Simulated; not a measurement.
C₄H₁₁Ge, charge +1, singlet, at a GFN2-xTB geometry (a state made from the parent by changing its charge). Base run: R2SCAN/pcseg-1.

The input:
Input:
```yaml
crystal:
  periodic: [false, false, false]
  atoms:
    - {symbol: C, position_ang: [-2.33340992, -0.63939662, 1.51171366]}
    - {symbol: C, position_ang: [-1.16621389, -0.70115330, 0.53092335]}
    - {symbol: C, position_ang: [-1.61245654, -0.36130736, -0.88704989]}
    - {symbol: C, position_ang: [-0.07879338, 0.29496389, 0.96632445]}
    - {symbol: Ge, position_ang: [1.28939381, 0.34124100, -0.48442085]}
    - {symbol: H, position_ang: [-3.09675328, -1.35495684, 1.21844561]}
    - {symbol: H, position_ang: [-2.77908683, 0.35185448, 1.52058642]}
    - {symbol: H, position_ang: [-2.00948035, -0.88551293, 2.51892825]}
    - {symbol: H, position_ang: [-0.75224867, -1.71707379, 0.54369078]}
    - {symbol: H, position_ang: [-2.02538565, 0.64591015, -0.93716375]}
    - {symbol: H, position_ang: [-0.74314309, -0.41322516, -1.57697891]}
    - {symbol: H, position_ang: [-2.36073440, -1.06247689, -1.24842359]}
    - {symbol: H, position_ang: [0.38816384, 0.00332565, 1.91207573]}
    - {symbol: H, position_ang: [-0.48841601, 1.30663277, 1.07396629]}
    - {symbol: H, position_ang: [1.67556514, 1.55249529, -1.34548512]}
    - {symbol: H, position_ang: [2.07615953, -0.90532411, -0.90964425]}
basis:
  gaussian:
    orbitals: pcseg-1.json
hamiltonian:
  xc: r2scan
total_charge: 1
```
The basis file holds pcseg-1 in the JSON format of the Basis Set Exchange.

Each row names what was changed in the base input (with any setting that the change needs).

```json
[
 {"change": "base", "ΔE vs base (mEh)": "0.000"},
 {"change": "lower_state_search = off", "ΔE vs base (mEh)": "0.000"},
 {"change": "point_charge = charge:-1.0 position_ang:-5.3792, 4.4492, 0.7464", "ΔE vs base (mEh)": "-73.502"},
 {"change": "final_grid = 4, 8, 17", "ΔE vs base (mEh)": "-5.521"},
 {"change": "point_charge = charge:0.5 position_ang:1.1611, 2.1271, 5.9894", "ΔE vs base (mEh)": "39.763"},
 {"change": "nuclear_model = gaussian", "ΔE vs base (mEh)": "8.441"},
 {"change": "accuracy = high", "ΔE vs base (mEh)": "0.003"},
 {"change": "lower_state_search = full", "ΔE vs base (mEh)": "0.000"},
 {"change": "lower_state_search = light", "ΔE vs base (mEh)": "0.000"},
 {"change": "final_grid = 10, 20, 41", "ΔE vs base (mEh)": "-0.005"},
 {"change": "fitting.mean_field = def2-universal-JKFIT", "ΔE vs base (mEh)": "-0.138"}
]
```
